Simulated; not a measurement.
C3H3FSZn (`[F][Zn][C]1=CCS1`), 9 atoms. Total charge 0; spin multiplicity 1. For Zn the d shell is correlated and the shells below it are frozen. Scalar relativity is left out up to krypton. All runs use 4 threads of an Arm Neoverse V2 on a shared host. Correlated methods freeze the cores.

Task: Give the basis size and wall time and peak host memory of each of these runs. RKS ωB97M-V/def2-QZVPP energy; RKS ωB97X-V/def2-TZVPP energy; RKS PBE0-D4/def2-SVP energy; direct RPA on PBE orbitals with 3s3p of Cu, Zn/def2-TZVPP energy; RKS PBE0-D4/def2-QZVPP energy; RKS ωB97M-V/def2-SVP energy; RKS revPBE-D4/def2-TZVPP energy; RKS PBE0-D4/def2-TZVP frequencies; RHF-CCSD(T) with 3s3p of Cu, Zn/def2-TZVPP energy; RKS PBE0-D4/def2-TZVP relaxation (9 steps); RHF-MP2 with 3s3p of Cu, Zn/def2-QZVPP energy; RKS PBE0-D4/def2-TZVPP energy. (An estimate is asked.)

Result: Computed: Other jobs shared the machine, so times are rough.

```tsv
level	job	functions	wall time	peak host memory (GiB)
RKS PBE0-D4/def2-SVP	energy	120	1.4 s	0.28
RKS revPBE-D4/def2-TZVPP	energy	272	2.4 s	0.42
RKS PBE0-D4/def2-TZVPP	energy	272	4 s	0.92
RKS ωB97M-V/def2-SVP	energy	120	6.5 s	0.42
direct RPA on PBE orbitals with 3s3p of Cu, Zn/def2-TZVPP	energy	272	6.5 s	0.72
RKS ωB97X-V/def2-TZVPP	energy	272	9.5 s	1.1
RKS PBE0-D4/def2-QZVPP	energy	488	11 s	2.2
RKS ωB97M-V/def2-QZVPP	energy	488	25 s	2.5
RHF-MP2 with 3s3p of Cu, Zn/def2-QZVPP	energy	488	28 s	3.2
RKS PBE0-D4/def2-TZVP	relaxation (9 steps)	227	44 s	0.77
RKS PBE0-D4/def2-TZVP	frequencies	227	2.8 min	0.77
RHF-CCSD(T) with 3s3p of Cu, Zn/def2-TZVPP	energy	272	4.9 min	7.3
```
